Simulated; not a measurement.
Dy V, 62 electrons, occupied as [Kr] 4d10 4f8 5s2 5p5 6s1 (not the ground configuration).

Method: scalar-relativistic Kohn-Sham, Wu-Cohen GGA, spin-polarised, spherical densities, finite nucleus; open shells are filled with parallel spins first (spin-orbit coupling, left out, can overturn this in heavy ions); Fermi nuclear charge, rms radius 5.2218 fm; computed with a radial shooting solver on a logarithmic mesh with Libxc functionals.

Energy parts (eV):
| part | energy |
|---|---|
| total | -330642.80 |
| kinetic | 356664.25 |
| electron-nucleus | -805497.43 |
| Hartree | 125268.45 |
| exchange-correlation | -7078.07 |

Orbitals (lengths in bohr, moments of r in powers of bohr):
| orbital | occ. | eigenvalue (eV) | <r^4> | <r^2> |
|---|---|---|---|---|
| 1s up | 1 | -53705.17 | 9.920e-07 | 0.0006096 |
| 1s down | 1 | -53705.06 | 9.920e-07 | 0.0006096 |
| 2s up | 1 | -8994.137 | 0.0001560 | 0.009524 |
| 2s down | 1 | -8994.005 | 0.0001560 | 0.009523 |
| 2p up | 3 | -7989.181 | 0.0001175 | 0.007708 |
| 2p down | 3 | -7989.045 | 0.0001175 | 0.007707 |
| 3s up | 1 | -2051.498 | 0.005973 | 0.06294 |
| 3s down | 1 | -2048.750 | 0.005953 | 0.06284 |
| 3p up | 3 | -1742.869 | 0.006282 | 0.06321 |
| 3p down | 3 | -1740.128 | 0.006257 | 0.06309 |
| 3d up | 5 | -1344.987 | 0.004973 | 0.05292 |
| 3d down | 5 | -1342.858 | 0.004944 | 0.05278 |
| 4s up | 1 | -456.7899 | 0.1444 | 0.3154 |
| 4s down | 1 | -450.8194 | 0.1446 | 0.3156 |
| 4p up | 3 | -354.8074 | 0.1890 | 0.3560 |
| 4p down | 3 | -348.9138 | 0.1895 | 0.3563 |
| 4d up | 5 | -215.7304 | 0.2892 | 0.4232 |
| 4d down | 5 | -209.9281 | 0.2919 | 0.4245 |
| 4f up | 7 | -63.4318 | 1.113 | 0.7005 |
| 4f down | 1 | -57.9096 | 1.244 | 0.7315 |
| 5s up | 1 | -102.1679 | 4.133 | 1.693 |
| 5s down | 1 | -98.4010 | 4.289 | 1.724 |
| 5p up | 3 | -75.6050 | 7.096 | 2.194 |
| 5p down | 2 | -72.3408 | 7.403 | 2.241 |
| 5d up | 0 | -42.5823 | 22.55 | 3.817 |
| 5d down | 0 | -40.0133 | 23.74 | 3.916 |
| 5f up | 0 | -18.8720 | 228.5 | 12.24 |
| 6s up | 1 | -35.9652 | 89.41 | 8.044 |
| 6s down | 0 | -33.7137 | 92.99 | 8.198 |
| 6p up | 0 | -28.7124 | 157.2 | 10.65 |
| 7s up | 0 | -17.9899 | 918.9 | 26.25 |

The highest occupied level is 6s up at -35.965 eV. The configuration is held as typed, so some empty levels lie below it. Spin moment in Bohr magnetons: 8. Summed over all electrons, <r^2> = 36.26 bohr^2, which gives a Langevin (diamagnetic) susceptibility term of -28.7 x 10^-6 cm^3/mol.

Timing: the run behind this needed 0.31 s of wall time on one thread (processor not recorded).
